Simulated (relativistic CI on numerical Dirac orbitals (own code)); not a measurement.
**Inner-shell lines of Cf⁶⁶⁺**

Method of calculation: Dirac-Coulomb-Breit CI, orbitals from a KLI potential per configuration, model QED (radiative potential, 1s self-energy scaled to tabulated hydrogen-like ionisation energies), unscaled Slater integrals (own radial code, finite nucleus).

Configuration list (outside the closed core 1s2 2s2 3s2 3p6 3d10): 2p6 4s2 4p2, 2p5 4s2 4p2 4d, 2p5 4s2 4p2 5s, 2p5 4s2 4p2 5d, 2p5 4s 4p3 5s, 2p6 4s 4p3. Levels of other configurations are missing.

The table holds the strongest lines. The upper levels have an inner-shell vacancy. Auger decay, open to those above the ionisation limit, is not computed, and radiative decays to configurations outside the model are missing too. Absolute energies can be off by a few tenths of a per cent, so close lines can change order. LS names give the leading component, which can be well under half, for lower levels too. Brackets number the levels in order of energy.

```tsv
λ (Å)	Upper	Lower	A (s⁻¹)	gA (s⁻¹)
0.626493	2p5 4s2 4p2 4d 3D°_2 [61]	2p6 4s2 4p2 3P_1 [2]	1.51e+15	7.55e+15
0.626484	2p5 4s2 4p2 4d 3D°_3 [66]	2p6 4s2 4p2 1D_2 [3]	1.34e+15	9.40e+15
0.62648	2p5 4s2 4p2 4d 3D°_1 [23]	2p6 4s2 4p2 3P_0 [1]	2.13e+15	6.40e+15
0.626463	2p5 4s2 4p2 4d 3D°_3 [104]	2p6 4s2 4p2 3P_2 [6]	1.82e+15	1.27e+16
0.626179	2p5 4s2 4p2 4d 3P°_2 [108]	2p6 4s2 4p2 3P_2 [6]	9.48e+14	4.74e+15
0.62617	2p5 4s2 4p2 4d 1F°_3 [71]	2p6 4s2 4p2 1D_2 [3]	5.96e+14	4.17e+15
0.6261	2p5 4s2 4p2 4d 1D°_2 [74]	2p6 4s2 4p2 1D_2 [3]	1.63e+15	8.13e+15
0.626087	2p5 4s2 4p2 4d 3D°_1 [68]	2p6 4s2 4p2 3P_1 [2]	1.24e+15	3.73e+15
0.626056	2p5 4s2 4p2 4d 3P°_1 [75]	2p6 4s2 4p2 1D_2 [3]	1.59e+15	4.76e+15
0.625923	2p5 4s2 4p2 4d 3D°_3 [110]	2p6 4s2 4p2 3P_2 [6]	3.61e+14	2.53e+15
0.625833	2p5 4s2 4p2 4d 1P°_1 [113]	2p6 4s2 4p2 3P_2 [6]	1.01e+15	3.02e+15
0.625617	2p5 4s2 4p2 4d 3P°_2 [114]	2p6 4s2 4p2 3P_2 [6]	7.77e+14	3.89e+15
0.578314	2p5 4s2 4p2 5d 3D°_1 [139]	2p6 4s2 4p2 3P_0 [1]	9.52e+14	2.86e+15
0.578084	2p5 4s2 4p2 5d 1D°_2 [211]	2p6 4s2 4p2 1D_2 [3]	4.95e+14	2.48e+15
0.578066	2p5 4s2 4p2 5d 3D°_3 [212]	2p6 4s2 4p2 1D_2 [3]	4.34e+14	3.04e+15
0.577928	2p5 4s2 4p2 5d 3D°_3 [287]	2p6 4s2 4p2 3P_2 [6]	5.19e+14	3.63e+15
0.577876	2p5 4s2 4p2 5d 3P°_2 [288]	2p6 4s2 4p2 3P_2 [6]	7.91e+14	3.95e+15
0.577846	2p5 4s2 4p2 5d 3S°_1 [289]	2p6 4s2 4p2 3P_2 [6]	9.43e+14	2.83e+15
0.577417	2p5 4s2 4p2 5d 3D°_3 [296]	2p6 4s2 4p2 3P_2 [6]	3.71e+14	2.60e+15
0.497708	2p5 4s2 4p2 4d 3D°_2 [322]	2p6 4s2 4p2 1D_2 [3]	6.44e+14	3.22e+15
0.497695	2p5 4s2 4p2 4d 3D°_1 [313]	2p6 4s2 4p2 3P_0 [1]	1.58e+15	4.73e+15
0.497632	2p5 4s2 4p2 4d 3D°_1 [320]	2p6 4s2 4p2 3P_1 [2]	1.44e+15	4.32e+15
0.497595	2p5 4s2 4p2 4d 1F°_3 [323]	2p6 4s2 4p2 1D_2 [3]	1.46e+15	1.02e+16
0.497574	2p5 4s2 4p2 4d 3D°_2 [322]	2p6 4s2 4p2 3P_1 [2]	9.00e+14	4.50e+15
0.497325	2p5 4s2 4p2 4d 3P°_2 [324]	2p6 4s2 4p2 1D_2 [3]	6.79e+14	3.40e+15
0.497305	2p5 4s2 4p2 4d 3D°_1 [351]	2p6 4s2 4p2 3P_2 [6]	1.35e+15	4.05e+15
0.497295	2p5 4s2 4p2 4d 3P°_2 [352]	2p6 4s2 4p2 3P_2 [6]	1.37e+15	6.84e+15
0.497287	2p5 4s2 4p2 4d 3P°_1 [325]	2p6 4s2 4p2 1D_2 [3]	1.51e+15	4.53e+15
0.497215	2p5 4s2 4p2 4d 3D°_3 [353]	2p6 4s2 4p2 3P_2 [6]	1.54e+15	1.08e+16
0.497192	2p5 4s2 4p2 4d 3P°_2 [324]	2p6 4s2 4p2 3P_1 [2]	5.71e+14	2.86e+15
0.465704	2p5 4s2 4p2 5d 3G°_3 [397]	2p6 4s2 4p2 1D_2 [3]	3.81e+14	2.67e+15
0.46562	2p5 4s2 4p2 5d 3D°_2 [395]	2p6 4s2 4p2 3P_1 [2]	5.80e+14	2.90e+15
0.46545	2p5 4s2 4p2 5d 3P°_2 [454]	2p6 4s2 4p2 3P_2 [6]	6.97e+14	3.48e+15
0.465435	2p5 4s2 4p2 5d 3D°_3 [455]	2p6 4s2 4p2 3P_2 [6]	7.38e+14	5.16e+15
0.465341	2p5 4s2 4p2 5d 3F°_3 [402]	2p6 4s2 4p2 1D_2 [3]	3.58e+14	2.51e+15
```

The run behind this needed 3.1 s on one thread (processor not recorded).
